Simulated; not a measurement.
Values are calculated unless marked as measured or tabulated.
Q: Valence configurations of Lr I (all share [Rn]). Level of theory: Dirac Kohn-Sham, PBE, spin-unpolarised, spherical densities, finite nucleus; open shells are shared between the two j in proportion to 2j + 1; Fermi nuclear charge, rms radius 5.95 fm (estimated from 0.836 A^(1/3) + 0.57 fm) (a radial shooting solver on a logarithmic mesh with Libxc functionals). Order these by energy: 5f14 6d2 7s1; 5f14 6d1 7s1.5 7p0.5; 5f14 6d1 7s1 7p1; 5f13 6d1 7s2 7p1; 5f12 7s2 7p3; 5f13.5 7s2 7p1.5; 5f14 7s2 7p1; 5f12 6d1 7s1 7p3; 5f14 6d1 7s2; 5f14 7s1 7p2.

A: From the lowest, in eV above it: 5f14 6d1 7s2 0.000; 5f14 7s2 7p1 0.505; 5f14 6d1 7s1.5 7p0.5 2.016; 5f14 6d2 7s1 3.835; 5f14 6d1 7s1 7p1 4.116; 5f14 7s1 7p2 5.151; 5f13.5 7s2 7p1.5 7.360; 5f13 6d1 7s2 7p1 13.505; 5f12 7s2 7p3 38.958; 5f12 6d1 7s1 7p3 40.232. NIST lists [Rn] 5f14 7s2 7p1 as the ground configuration; this level of theory puts 5f14 6d1 7s2 lower, by 0.505 eV. The energies are those of spherical spin-averaged densities, not of single terms.

Timing: 10 timed runs behind this took 0.22 to 0.29 s of wall time each (median 0.26 s), on one thread (processor not recorded).
